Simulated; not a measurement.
```yaml
crystal:
  periodic: [false, false, false]
  atoms:
    - {symbol: C, position_ang: [-3.634219, 1.308632, 0.275686]}
    - {symbol: C, position_ang: [-4.008528, 1.196873, 1.756852]}
    - {symbol: C, position_ang: [3.747953, -0.674551, -0.741163]}
    - {symbol: C, position_ang: [3.832544, -2.174132, -1.042393]}
    - {symbol: Cd, position_ang: [-1.646695, 0.639904, -0.176068]}
    - {symbol: Cd, position_ang: [1.765607, 0.016087, -0.300207]}
    - {symbol: O, position_ang: [-0.185769, -0.486355, -1.250404]}
    - {symbol: O, position_ang: [0.304252, 1.139132, 0.776815]}
    - {symbol: H, position_ang: [-4.336924, 0.732293, -0.360775]}
    - {symbol: H, position_ang: [-3.688131, 2.362484, -0.070857]}
    - {symbol: H, position_ang: [-3.979944, 0.148124, 2.120332]}
    - {symbol: H, position_ang: [-5.038293, 1.574604, 1.950225]}
    - {symbol: H, position_ang: [-3.325890, 1.780497, 2.409722]}
    - {symbol: H, position_ang: [-0.409601, -1.226115, -1.839126]}
    - {symbol: H, position_ang: [4.398430, -0.399342, 0.114766]}
    - {symbol: H, position_ang: [4.096866, -0.073370, -1.607560]}
    - {symbol: H, position_ang: [4.873723, -2.486314, -1.285154]}
    - {symbol: H, position_ang: [3.505835, -2.795836, -0.182152]}
    - {symbol: H, position_ang: [3.201573, -2.466721, -1.908256]}
    - {symbol: H, position_ang: [0.527211, 1.884107, 1.359708]}
basis:
  gaussian: {orbitals: def2-SVP}
total_charge: 1
magnetization: {spin_polarized: true, initial_magnetization: 1}
hamiltonian: {xc: {name: wB97X}}
scf: {lower_state_search: off}
output: {forces: true}
```

```sh
$ dft run in.yaml --threads 4 --pin off --events-out ev --progress --plain --max-ram 4787MiB
```

Output, abridged:

```
Functional definition: wB97X
2131 factors; integrals over basis functions are off by at most 1.1e-3 eV
564 factors; integrals over basis functions are off by at most 8.2e-6 eV
mean field evaluation 1: about -17533.4072 eV, gradient 6.7e1 eV
mean field evaluation 2: about -17515.8804 eV, gradient 9.4e1 eV
mean field evaluation 4: about -17551.1491 eV, gradient 3.5e0 eV
mean field evaluation 8: about -17551.6509 eV, gradient 6.7e-1 eV
mean field evaluation 16: about -17551.6715 eV, gradient 2.4e-2 eV
mean field evaluation 32: about -17551.6763 eV, gradient 4.0e-3 eV
mean field -17551.67633735 eV, -645.0122084442 hartree, gradient 1.8e-6 eV, S^2 0.776115; 0 other end points of the search recorded, 0 dependent functions left out
reference -17551.67628334 eV, -645.0122064594 hartree; 46, 45 occupied and 160, 161 virtual orbitals, 2131 factors
Total energy: -17551.67628334 eV, -645.0122064594 hartree
Atom 0 at    -3.634219     1.308632     0.275686 Å, force    -2.993213     1.025226     1.156127 eV/Å
Atom 1 at    -4.008528     1.196873     1.756852 Å, force     1.199212    -0.467195    -0.096990 eV/Å
Atom 2 at     3.747953    -0.674551    -0.741163 Å, force     0.783125    -0.229784    -0.177445 eV/Å
Atom 3 at     3.832544    -2.174132    -1.042393 Å, force    -0.338302    -0.150507     0.036125 eV/Å
Atom 4 at    -1.646695     0.639904    -0.176068 Å, force     2.266357    -0.473215    -0.196859 eV/Å
Atom 5 at     1.765607     0.016087    -0.300207 Å, force    -0.111351    -0.060519    -0.088602 eV/Å
Atom 6 at    -0.185769    -0.486355    -1.250404 Å, force    -0.816847    -0.173196    -0.048832 eV/Å
Atom 7 at     0.304252     1.139132     0.776815 Å, force    -0.584173     0.455729     0.138529 eV/Å
Atom 8 at    -4.336924     0.732293    -0.360775 Å, force     0.653278    -0.347091    -0.099283 eV/Å
Atom 9 at    -3.688131     2.362484    -0.070857 Å, force     0.702881    -0.190563    -0.057279 eV/Å
Atom 10 at    -3.979944     0.148124     2.120332 Å, force    -0.152086     0.252852    -0.145863 eV/Å
Atom 11 at    -5.038293     1.574604     1.950225 Å, force     0.160393    -0.003295    -0.360706 eV/Å
Atom 12 at    -3.325890     1.780497     2.409722 Å, force    -0.265755    -0.024186    -0.200195 eV/Å
Atom 13 at    -0.409601    -1.226115    -1.839126 Å, force     0.174465     0.366943     0.225860 eV/Å
Atom 14 at     4.398430    -0.399342     0.114766 Å, force    -0.317815    -0.023837    -0.122056 eV/Å
Atom 15 at     4.096866    -0.073370    -1.607560 Å, force    -0.258171    -0.085825     0.207940 eV/Å
Atom 16 at     4.873723    -2.486314    -1.285154 Å, force    -0.260324     0.219626     0.088263 eV/Å
Atom 17 at     3.505835    -2.795836    -0.182152 Å, force     0.139654     0.182611    -0.207948 eV/Å
Atom 18 at     3.201573    -2.466721    -1.908256 Å, force     0.214782     0.104955     0.197675 eV/Å
Atom 19 at     0.527211     1.884107     1.359708 Å, force    -0.196110    -0.378729    -0.248462 eV/Å
Dipole moment:    -1.300174     0.356820     0.237039 e Å
Checks for a lower state left out: stability, starts, cluster_reference, orbital_swaps, neighbouring_geometries, increment
```

It took 37 s on 4 threads of Arm Neoverse V1 on a shared host, peak host memory 1.2 GiB.

In the def2 sets Cd takes a core potential; there is no spin–orbit coupling.

The dipole of an ion depends on the origin.
